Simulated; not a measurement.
Calculated with a radial shooting solver on a logarithmic mesh with Libxc functionals: non-relativistic Kohn-Sham, PBE, spin-unpolarised, spherical densities, point nucleus. Response by self-consistent Sternheimer equations with the Hartree and adiabatic LDA kernel. For heavy and open-shell atoms this level of theory can miss by tens of per cent. Rank Al+, V+, Sm, Ce3+, Cm, Ar+, Nb, At3+ (NIST ground configurations) by static dipole polarisability, largest first.

Answer. Sm 222.0, Cm 205.9, Nb 108.5, Al+ 23.74, V+ 21.54, At3+ 13.76, Ce3+ 7.677, Ar+ 7.084 bohr^3.

Cost: 8 timed runs behind this needed 0.17 to 1.1 s of wall time each (median 0.55 s), on one thread (processor not recorded).
